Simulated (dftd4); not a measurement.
NO, charge +1, singlet, geometry from GFN2-xTB (a state made from the parent by changing its charge); dftd4 with D4 for hf.

Input for dftd4:
```
$ dftd4 mol.xyz --func hf --charge 1 --json dftd4.json --noedisp --property

# file mol.xyz
2

N     -0.00000000    -0.00000000    -0.56106207
O      0.00000000     0.00000000     0.49092931
```

Output, abridged:

```
                    ____  _____ _____     ____  _  _
      -------------|  _ \|  ___|_   _|---|  _ \| || |------------
     |             | | | | |_    | | ___ | | | | || |_           |
     |             | |_| |  _|   | ||___|| |_| |__   _|          |
     |             |____/|_|     |_|     |____/   |_|            |
     |             ===================================           |
     |            E. Caldeweyher, S. Ehlert & S. Grimme          |
     |          Mulliken Center for Theoretical Chemistry        |
     |                    University of Bonn                     |
      -----------------------------------------------------------

Rational (Becke-Johnson) damping: hf-D4-ATM
---------------------
  s6         1.0000
  s8         1.6168
  s9         1.0000
  a1         0.4496
  a2         3.3574
 alp        16.0000
--------------------

Atomic data, radii in Ångström:
------------------------------------------------------
   Z          R(cov)      r4/r2   hardness         EN
------------------------------------------------------
   7 N        0.9467     1.4350     0.5044     3.0400
   8 O        0.8400     1.3725     0.5869     3.4400
------------------------------------------------------

Atomic reference systems (in atomic units):
----------------------------------------------------------------------------
   Z        #      CN     q+Z       C6(AA)   #      CN     q+Z       C6(AA)
----------------------------------------------------------------------------
   7 N      1  0.0000  7.0000      25.3714   2  0.8583  6.6470      32.5496
            3  1.8399  6.6987      28.5877   4  2.5804  6.1757      42.3910
            5  0.9809  7.0000      18.1534
   8 O      1  0.0000  8.0000      15.5711   2  0.8042  7.6453      20.8489
            3  1.6112  7.4012      24.8631   4  0.9798  8.0000      14.9880
----------------------------------------------------------------------------

Atomic properties (in atomic units):
----------------------------------------------------------------------------
     #    Z              CN          q      C6(AA)        C8(AA)   alpha(0)
----------------------------------------------------------------------------
     1    7 N        0.9232     0.4951     13.7928      304.2813     5.3708
     2    8 O        0.9232     0.5049      9.7482      196.7237     4.1901
----------------------------------------------------------------------------

Molecular properties (in atomic units):
----------------------------------------
 molecular C6                  46.6623
 molecular C8                 988.8569
----------------------------------------

Dispersion energy:      -9.8095777885317E-04 Eh

[Info] JSON dump of results written to 'dftd4.json'
```
